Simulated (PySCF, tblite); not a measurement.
Isomers of C6H15PSi. Calculated harmonic vibrations of the isolated species, GFN2-xTB (tblite), most abundant isotopes, no scaling. Errors from tens to a few hundred cm⁻¹ against measured bands are possible. Modes of hydrogen on phosphorus and silicon can be 10 to 20 % off. One conformer each.

Electronic energies: PBE0/pcSseg-1 single points on the GFN2-xTB geometries (PySCF, gas phase).

```json
{"SMILES": "C=C(C)P(C)[SiH](C)C", "electronic energy, lowest = 0 (kJ/mol)": "33.8"}
{"SMILES": "CCP([SiH2]C)C1CC1", "electronic energy, lowest = 0 (kJ/mol)": "85.8"}
{"SMILES": "[SiH3]PC1CCCCC1", "electronic energy, lowest = 0 (kJ/mol)": "27.1"}
{"SMILES": "C/C([SiH3])=P\\C(C)(C)C", "electronic energy, lowest = 0 (kJ/mol)": "140.1"}
{"SMILES": "CC(C)C1CP([SiH3])C1", "electronic energy, lowest = 0 (kJ/mol)": "93.6"}
{"SMILES": "CCCP1CC([SiH3])C1", "electronic energy, lowest = 0 (kJ/mol)": "118.3"}
{"SMILES": "CC[SiH]1CCPCC1", "electronic energy, lowest = 0 (kJ/mol)": "0.0"}
```

Q: How do GFN2-xTB zero-point energies change the relative energies?

A: 
```tsv
SMILES	ZPE (kJ/mol)	of it from modes above 1550 cm⁻¹	electronic (kJ/mol)	with ZPE, lowest = 0 (kJ/mol)	lowest mode (cm⁻¹)	rings
CC[SiH]1CCPCC1	507.9	257.3	0.0	0.0	44	1
[SiH3]PC1CCCCC1	502.4	248.6	27.1	21.7	52	1
C=C(C)P(C)[SiH](C)C	497.0	276.9	33.8	22.9	33	0
CCP([SiH2]C)C1CC1	498.7	261.6	85.8	76.6	36	1
CC(C)C1CP([SiH3])C1	499.9	255.4	93.6	85.7	19	1
CCCP1CC([SiH3])C1	497.2	254.3	118.3	107.6	46	1
C/C([SiH3])=P\C(C)(C)C	492.6	256.4	140.1	124.8	39	0
```

The zero-point energies span 15.3 kJ/mol, from `C/C([SiH3])=P\C(C)(C)C` to `CC[SiH]1CCPCC1`. The order is unchanged.

Q: And how do the electronic energies of GFN2-xTB itself compare?

A: `CC[SiH]1CCPCC1` 101.5; `[SiH3]PC1CCCCC1` 0.0; `C=C(C)P(C)[SiH](C)C` 172.9; `CCP([SiH2]C)C1CC1` 143.4; `CC(C)C1CP([SiH3])C1` 68.4; `CCCP1CC([SiH3])C1` 106.7; `C/C([SiH3])=P\C(C)(C)C` 169.4 kJ/mol, lowest = 0. Against the energies above, taken from the same isomer `CC[SiH]1CCPCC1`, the largest difference is 128.6 kJ/mol.

Q: What do entropy and thermal enthalpy add at 298.15 K and 1 bar (rigid rotor, harmonic oscillator, one conformer each)?

A: 
```csv
SMILES,point group,symmetry number,S (J/(mol K)),H − H(0) (kJ/mol),ZPE + H − H(0) − TS (kJ/mol)
CC[SiH]1CCPCC1,C1,1,425.6,30.80,411.8
[SiH3]PC1CCCCC1,C1,1,416.0,29.61,408.0
C=C(C)P(C)[SiH](C)C,C1,1,482.2,38.20,391.5
CCP([SiH2]C)C1CC1,C1,1,464.5,35.27,395.4
CCCP1CC([SiH3])C1,C1,1,441.9,32.58,398.0
C/C([SiH3])=P\C(C)(C)C,C1,1,465.9,36.66,390.3
```

Not tabulated: `CC(C)C1CP([SiH3])C1` (lowest mode only 19 cm⁻¹).

Wall time of the runs with 23 atoms in the input, where recorded: PBE0/pcSseg-1 NMR shielding in PySCF (7 runs), 32 s to 3.1 min each. They ran on one thread of Arm Neoverse V2 or Intel Xeon 6975P-C (where recorded). Some hosts were shared with other jobs, which can slow a run.
